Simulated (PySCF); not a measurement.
## Frontier orbitals and the lowest excitations

Compound: C4H11OPS.
Geometry (GFN2-xTB, Å), atoms numbered from 1 in this order:
```xyz
18
C4H11OPS angstrom
C      2.6818    0.0030    0.0250
O      1.2948   -0.1711    0.1890
C      0.5397    0.6480   -0.6607
P     -1.2564    0.3246   -0.3478
C     -1.4166    0.5857    1.4597
C     -1.3945   -1.4909   -0.5601
S     -2.4077    1.4067   -1.4728
H      2.9784    1.0351    0.2461
H      3.1664   -0.6738    0.7261
H      2.9922   -0.2421   -0.9976
H      0.7350    1.7184   -0.4823
H      0.7489    0.4448   -1.7242
H     -0.6519    0.0235    1.9898
H     -2.4108    0.2639    1.7681
H     -1.3124    1.6509    1.6632
H     -0.6309   -1.9963    0.0258
H     -2.3891   -1.8005   -0.2411
H     -1.2755   -1.7235   -1.6178
```

Level of theory: TDDFT B3LYP/def2-SVPD, vertical, gas phase, core orbitals frozen in the response in PySCF 2.14.0, density-fitted response routines.

Kohn–Sham orbitals with the atoms that hold most of them (Löwdin shares over 4%, at most four atoms; ? is withheld):

```csv
orbital,ε (eV),atoms
LUMO+2,0.81,"S7 40%, P4 14%, C1 6%, O2 5%"
LUMO+1,0.59,"C1 16%, S7 10%, H10 9%, H8 9%"
LUMO,0.04,?
HOMO,-6.12,"S7 75%, P4 14%"
HOMO-1,-6.16,?
HOMO-2,-7.94,"O2 60%, C1 10%, C3 10%, H8 5%"
HOMO-3,-9.24,"S7 42%, P4 18%, O2 14%, C3 10%"
```

(1) Which atoms hold the LUMO, and with what shares?

(2) Give the leading atoms of the HOMO-1.

(3) How does S1 compare with the orbital gap of 6.16 eV?

(4) One configuration dominates each of S1, S2 and S6. Which, and how do the shares of the two leading atoms of either orbital change from the occupied to the empty one?

Results:

(1) C1 (bonded to O and 3 H) 17%; C3 (bonded to O, P and 2 H) 10%; C5 (bonded to P and 3 H) 8%; C6 (bonded to P and 3 H) 8%.

(2) S7 (bonded to P) 74%; P4 (bonded to 3 C and S) 15%; C3 (bonded to O, P and 2 H) 5%.

(3) S1 is at 5.49 eV (f = 0.034), 0.67 eV below the gap, made of HOMO→LUMO (96%). Without the coupling terms of the response equations the lowest excitation would equal the gap.

(4) 
- S1 (5.49 eV, f 0.034), HOMO→LUMO (96%): S7 75% → at most 8%, P4 14% → at most 8%, C1 at most 4% → 17%, C3 at most 4% → 10%
- S2 (5.52 eV, f 0.027), HOMO-1→LUMO (97%): S7 74% → at most 8%, P4 15% → at most 8%, C1 at most 4% → 17%, C3 5% → 10%
- S6 (6.17 eV, f 0.0027), HOMO-1→LUMO+1 (72%): S7 74% → 10%, P4 15% → at most 9%, C1 at most 4% → 16%

One conformer stands for the species.

The TDDFT B3LYP/def2-SVPD run behind this (18 atoms in its input) took 63 s of wall time on one thread of Arm Neoverse V1, with a peak memory of 0.94 GiB. The host was shared, so the time is rough.
